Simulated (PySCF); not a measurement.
One molecule, one basis, several functionals.

Compound: butyl vinyl ether, C6H12O.
SMILES: `C=COCCCC`

Torsions of this conformer, `[CH2:1]=[CH:2][O:3][CH2:4][CH2:5][CH2:6][CH3:7]`: C1–C2–O3–C4 0°, C2–O3–C4–C5 -179°, O3–C4–C5–C6 180°, C4–C5–C6–C7 180°.

PySCF, def2-SVPD basis, density fitting, gas phase, PBE0-D3(BJ)/def2-SVP geometry; singlet excitations by full TDDFT with frozen cores, triplets by Tamm–Dancoff TDDFT and ionisation energies by ΔSCF, from the lowest of the holes tried. One functional is left out:

```
functional  exact exchange (%)  HOMO energy (eV)  LUMO energy (eV)  lowest singlet excitation (eV)  lowest triplet excitation (eV)  dipole moment (D)  mean polarisability (au)  vertical ionisation energy (eV)
       LDA                   0             -5.67             -0.41                            5.61                            4.66              1.162                      85.2                             9.00
       PBE                   0             -5.48             -0.16                            5.52                            4.47              1.136                      83.9                             8.75
     B3LYP                  20             -6.47              0.44                            6.15                            4.44              1.108                      81.6                             8.87
 BHandHLYP                  50             -7.76              1.22                            6.73                            4.33              1.093                      78.8                             8.76
```

Task: Predict the row of PBE0 (25 % exact exchange) by straight lines through the other rows, and check it.

Result: 
```tsv
property	line	computed	computed − line	B3LYP (20 %), for comparison
HOMO energy (eV)	-6.67	-6.68	-0.01	-6.47
LUMO energy (eV)	0.50	0.74	+0.24	0.44
lowest singlet excitation (eV)	6.18	6.42	+0.24	6.15
lowest triplet excitation (eV)	4.44	4.39	-0.05	4.44
dipole moment (D)	1.116	1.112	-0.004	1.108
mean polarisability (au)	81.5	80.8	-0.7	81.6
vertical ionisation energy (eV)	8.83	8.82	-0.01	8.87
```

Task: Which of these properties follows the share of exact exchange most closely, and which least?

Result: Most closely the HOMO energy, least the vertical ionisation energy; the correlations over the tabulated rows are HOMO energy -0.997, lowest singlet excitation 0.992, LUMO energy 0.986, mean polarisability -0.975, dipole moment -0.887, lowest triplet excitation -0.817, vertical ionisation energy -0.453. The HOMO energy moves by -0.437 eV for every 10 %. Functionals with the same share still differ in their other parts: at 0 % LDA and PBE differ by 0.19 eV in it.

Wall times with 19 atoms in the input: TDDFT B3LYP/def2-SVPD, 87 s; TDDFT LDA/def2-SVPD, 99 s; TDDFT PBE0/def2-SVPD, 2.3 min; TDDFT BHandHLYP/def2-SVPD, 2.4 min; TDDFT PBE/def2-SVPD, 2.6 min. They ran on one thread (processor not recorded). Each time covers all that its run computed.
